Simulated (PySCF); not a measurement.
## Shifts of the heteroatoms

Numbering as in the mapped SMILES `[CH3:1][c:2]1[cH:3][n:4][cH:5][n:6]1[SiH2:7][O:8][SiH3:9]`. Each H is labelled by its parent atom.

PySCF 2.14.0 with density-fitted response routines calculation with coordinates at the PBE0-D3(BJ)/def2-SVP level and σ from GIAO-PBE0/pcSseg-1; one computed conformer, non-relativistic Hamiltonian, gas phase, equivalent nuclei averaged.

Task: What are the $^{29}$Si shifts?

Result: 
| atoms | environment | σ (ppm) | δ (ppm) |
| --- | --- | --- | --- |
| Si9 | silicon bonded to O, 3 H | 388.0 | -43.6 |
| Si7 | silicon bonded to N, O, 2 H | 388.7 | -44.1 |

Shieldings were converted by a linear fit to measured shifts: $^{29}$Si (scatter 9.7 ppm rms, 23.4 ppm with the 5 outliers that the fit left out vs TMS, solution or neat liquid). A few per cent of atoms miss by over 2 rms, more outside the fitted compound classes.

On a 600 MHz spectrometer $^{29}$Si resonates near 119.2 MHz, so 1 ppm is 119.2 Hz.

Task: Where does $^{15}$N resonate?

Result: 
```tsv
atoms	environment	σ (ppm)	δ (ppm)
N4	pyridine-type nitrogen of an azole	-46.0	-108.3
N6	pyrrole-type ring nitrogen	73.0	-217.3
```

Shieldings were converted by a linear fit to measured shifts: $^{15}$N: δ = -150.45 − 0.916σ (rms 7.2 ppm, 79 shifts vs CH3NO2, solution or neat liquid). A few per cent of atoms miss by over 2 rms, more outside the fitted compound classes.

On a 600 MHz spectrometer $^{15}$N resonates near 60.8 MHz, so 1 ppm is 60.8 Hz.

Task: What are the $^{17}$O shifts?

Result: 
```tsv
atoms	environment	σ (ppm)	δ (ppm)
O8	oxygen bonded to 2 Si	328.3	-28.8
```

Shieldings were converted by a linear fit to measured shifts: $^{17}$O: δ = 264.06 − 0.892σ (rms 13.4 ppm, 147 shifts, 14.2 ppm with the 1 outlier that the fit left out vs liquid water, solution or neat liquid). Occasional misses reach two or three times the rms, and more in compound classes unlike the fitted ones.

On a 300 MHz spectrometer $^{17}$O resonates near 40.7 MHz, so 1 ppm is 40.7 Hz.

Run time: the PBE0/pcSseg-1 NMR shielding run behind this (19 atoms in its input) took 55 s (wall time) on one thread of Arm Neoverse V1, with a peak memory of 1 GiB. The host was shared with other jobs.
